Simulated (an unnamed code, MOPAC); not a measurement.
Pair of molecules: HF (SMILES F) (first 2 atoms) with H4OSi (SMILES O[SiH3]); geometry from B3LYP-D3(BJ)/def2-TZVP, rigid monomers moved along the line of their centres of mass till H2···O3 is 1.53 Å.
(charge 0, multiplicity 1):
```xyz
8

F      1.011    -1.028     0.190
H      0.841    -0.834     1.096
O      0.574    -0.534     2.572
Si    -0.629     0.489     3.119
H      1.127    -0.991     3.211
H     -1.600    -0.259     3.948
H     -1.265     1.013     1.899
H     -0.043     1.581     3.927
```

Monomers are frozen at their geometry in the pair; levels with a basis set take the counterpoise correction.

Correlated levels freeze the cores. The state reached by PM3, PM7 isn't checked; PM7 holds dispersion and hydrogen-bond terms.

Run with the unnamed code (Gaussian basis) for Hartree–Fock, density functionals and correlated methods; MOPAC for PM3, PM7 (differences of heats of formation). Each number belongs to the level named beside it.

One of these levels gives -1.7 kJ/mol for the interaction energy. Which one is it?
A) PM3
B) SCS-MP2/aug-cc-pV(T+d)Z
C) PBE/def2-TZVPPD
D) PM7

A, PM3. The others give 2.8 (PM7), -30.6 (PBE/def2-TZVPPD), -25.1 (SCS-MP2/aug-cc-pV(T+d)Z)

The unnamed code is a quantum-chemistry and plane-wave program.
